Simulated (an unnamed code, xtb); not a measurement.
PBE against PBE0 for [GeO2H]−, multiplicity 1. Each level is taken at its own relaxed geometries (xtb for GFN2-xTB; the unnamed code for the rest; where no basis is named, def2-TZVPD; correlated levels with the program's default frozen cores; DFT functionals carry a dispersion term only where D3 is named).

The structure compared is the lowest at PBE0 among those that both levels reach and that pass the checks made (modes over 15 cm⁻¹, clear bonding, no singlet with degenerate open orbitals and, where defined, T1 under 0.022 for singlets or 0.03 for open shells and <S²> within 0.1 of the pure value). Its geometry at PBE0:

```xyz
4

Ge    -0.0704     0.0000     0.0000
O     -0.7207     0.0000     1.5385
O     -0.7207     0.0000    -1.5385
H      1.5118     0.0000     0.0000
```
Charge -1, spin multiplicity 1.

```json
[
 {"quantity": "mean Ge–H bond (Å)", "GFN2-xTB": "1.616", "PBE": "?", "PBE0": "1.582", "MP2": "1.569"},
 {"quantity": "mean O–Ge bond (Å)", "GFN2-xTB": "1.610", "PBE": "?", "PBE0": "1.670", "MP2": "1.683"},
 {"quantity": "highest mode (cm⁻¹)", "GFN2-xTB": "1244", "PBE": "?", "PBE0": "1908", "MP2": "1992"},
 {"quantity": "harmonic zero-point energy (kcal/mol)", "GFN2-xTB": "6.22", "PBE": "?", "PBE0": "7.45", "MP2": "7.51"}
]
```

Q: Estimate the withheld PBE values from the levels shown.

A: 
- mean Ge–H bond (Å), PBE: 1.600
- mean O–Ge bond (Å), PBE: 1.695
- highest mode (cm⁻¹), PBE: 1803
- harmonic zero-point energy (kcal/mol), PBE: 6.97

PBE − PBE0: mean Ge–H bond (Å) +0.017; mean O–Ge bond (Å) +0.025; highest mode (cm⁻¹) -106; harmonic zero-point energy (kcal/mol) -0.48.

The ab initio and DFT runs are restricted. MP2 started from a stationary point reached with PBE/def2-TZVPD. Only some starts were tried; other isomers or loose complexes may lie lower. Modes are matched by rank, not by symmetry. 

PBE0 is itself an approximate functional, so these are differences between two approximations. Differences are taken before rounding.
Bonds are judged by distance (1.2 times the sum of covalent radii, 1.32 for bridging hydrogen, 1.5 where pieces are held stiffly; atoms across a flat four-ring of two O, N, S or halogen bridges, and doubly bridged s-block atoms, are not joined).
